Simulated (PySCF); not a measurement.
Predicted microwave data (PySCF 2.14.0, PBE0-D3(BJ)/def2-SVP geometry optimisation, gas phase) for one isomer of C7H10OSi:

```
Rotational constants : A = 2248, B = 717.3, C = 579.0 MHz
Dipole components    : |μa| = 1.72 D, |μb| = 0.14 D, |μc| = 0.56 D
Inertial defect      : -56.56 u·Å²
κ                    : -0.83
```

Problem. Which candidate fits, each taken in the one conformer that was computed?
A. `[CH:1]#[C:2][C@@H:3]1[CH:4]=[CH:5][CH2:6][Si@@H:7]1[O:8][CH3:9]` with C6–Si7–O8–C9 176°, C2–C3–C4–C5 -135°, C4–C5–C6–Si7 10°, C5–C6–Si7–O8 104°, C2–C3–Si7–C6 138°
B. `[CH:1]#[C:2][C@@H:3]1[CH2:4][Si@H:5]1/[CH:6]=[CH:7]/[O:8][CH3:9]` with C4–Si5–C6–C7 -23°, C6–C7–O8–C9 0°
C. `[CH:1]#[C:2][C@@H:3]1[CH2:4][Si@@H:5]1/[CH:6]=[CH:7]/[O:8][CH3:9]` with C4–Si5–C6–C7 149°, C6–C7–O8–C9 -1°
D. `[CH:1]#[C:2][SiH2:3][O:4]/[CH:5]=[CH:6]\[CH2:7][CH:8]=[CH2:9]` with C2–Si3–O4–C5 -46°, Si3–O4–C5–C6 -161°, C5–C6–C7–C8 -115°, C6–C7–C8–C9 -119°

Solution. C. It is C#C[C@@H]1C[Si@@H]1/C=C/OC, an asymmetric top, point group C1. The candidates at the same level (rigid rotor, commonest isotopes):

| SMILES | A (MHz) | B (MHz) | C (MHz) | μa (D) | μb (D) | μc (D) | Δ (u·Å²) | point group | rotor |
| --- | --- | --- | --- | --- | --- | --- | --- | --- | --- |
| C#C[SiH2]O/C=C\CC=C | 4040 | 475.1 | 451.7 | 1.64 | 0.74 | 0.35 | -70.14 | C1 | near-prolate asymmetric top |
| C#C[C@@H]1C[Si@H]1/C=C/OC | 4664 | 515.9 | 501.4 | 3.12 | 0.68 | 0.13 | -79.86 | C1 | near-prolate asymmetric top |
| C#C[C@@H]1C[Si@@H]1/C=C/OC | 2248 | 717.3 | 579.0 | 1.72 | 0.14 | 0.56 | -56.56 | C1 | asymmetric top |
| C#C[C@@H]1C=CC[Si@@H]1OC | 1685 | 1407 | 862.3 | 0.06 | 0.47 | 0.63 | -72.99 | C1 | asymmetric top |

`C#C[C@@H]1C=CC[Si@@H]1OC` has B 96 % too high; `C#C[SiH2]O/C=C\CC=C` has A 80 % too high; `C#C[C@@H]1C[Si@H]1/C=C/OC` has A 107 % too high. No structure here is proved a minimum.

Run times: 4 timed runs behind this (PBE0-D3(BJ)/def2-SVP geometry optimisation; inputs of 19 atoms) took 5.2 to 10 min of wall time each, on one thread of AMD EPYC or Arm Neoverse N1. The hosts were shared with other jobs, which can slow a run.
